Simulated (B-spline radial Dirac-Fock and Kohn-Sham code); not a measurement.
# The Ta-like isoelectronic sequence (73 electrons), Z = 89 to 101

Method: relaxed Dirac-Fock hole states (ΔSCF) with Breit and QED corrections and a finite nucleus. Computed with a radial B-spline solver. Binding energies in eV, tabulated ground configurations ([Xe] 4f14 5d5 throughout). Correlation energy is missing from these numbers.

```
  ion   3p1/2   3d3/2      4s   4f5/2  outermost level  NIST ionisation energy
Ac¹⁶⁺  4978.6  3687.7  1585.1   624.7       358.7 (5d)                 355 ± 3
Th¹⁷⁺  5180.4  3835.9  1671.2   678.8       392.1 (5d)                 389 ± 3
Pa¹⁸⁺  5388.1  3987.6  1760.2   734.7       426.6 (5d)                 423 ± 3
 U¹⁹⁺  5601.6  4142.6  1851.7   792.4       462.4 (5d)                 458 ± 4
Np²⁰⁺  5821.1  4301.0  1946.2   851.9       499.3 (5d)                 495 ± 4
Pu²¹⁺       ?       ?       ?       ?                ?                       ?
Am²²⁺  6278.4  4628.2  2143.4   976.2       576.7 (5d)                 571 ± 4
Cm²³⁺  6516.7  4796.8  2246.5  1041.0       617.2 (5d)                 611 ± 4
Bk²⁴⁺  6761.4  4968.9  2352.5  1107.5       658.8 (5d)                 652 ± 4
Cf²⁵⁺  7012.9  5144.3  2461.4  1175.9       701.6 (5d)                 695 ± 4
Es²⁶⁺  7271.2  5323.2  2573.4  1245.9       745.6 (5d)                 738 ± 4
Fm²⁷⁺  7536.5  5505.5  2688.5  1317.7       790.7 (5d)                 782 ± 4
Md²⁸⁺  7809.2  5691.2  2806.8  1391.3       837.0 (5d)                 828 ± 4
```

Problem. Fill in the row of Pu²¹⁺.

Solution. 3p1/2 6046.6, 3d3/2 4462.9, 4s 2043.3, 4f5/2 913.1, outermost 537.4 (5d), NIST 532 ± 4 eV.

NIST's values are for the lowest levels; a dash marks a value that is missing or belongs to another shell. Their kind here: theoretical. Where a p, d or f shell is open in either ion the computed value averages over both j values and all terms, while the table refers to the lowest levels; that difference holds spin-orbit splitting (largest in heavy or highly charged ions), term energies where several electrons share open shells, and correlation, and it can reach 10 % or more.
